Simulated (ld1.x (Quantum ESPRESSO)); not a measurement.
**Pseudopotential generation for bromine (Br): PAW, Wu–Cohen, scalar-relativistic.**

- Element: Br (Z = 35)
- Generator: ld1.x (Quantum ESPRESSO) 7.5
- Type: PAW
- Functional: Wu–Cohen
- Relativity: scalar-relativistic
- Frozen core: [Ar] 3d10
- Valence charge: 7
- Reference configuration: 4s2 4p5
- Partial waves: 4s (bound): rcut 1.05, rcutus 1.40 bohr; 4s channel at -1.15 Ry: rcut 1.05, rcutus 1.40 bohr; 4p (bound): rcut 1.40, rcutus 1.80 bohr; 4p channel at -0.05 Ry: rcut 1.40, rcutus 1.80 bohr
- Local potential: all-electron potential smoothed inside 1.40 bohr (lloc = -2)
- Core correction: a·sin(br)/r model core inside 1.00 bohr
- Augmentation charge: PSQ, radius 1.00 bohr

Q: Does this generation succeed?

A: No. ld1.x (Quantum ESPRESSO) 7.5 stopped with "new_paw_hamiltonian: negative rho": the spherical valence density built from the smooth waves and the augmentation charge turned negative at some radius.

Run time: the calculation behind this lasted 0.59 s of wall time on one thread (processor not recorded).
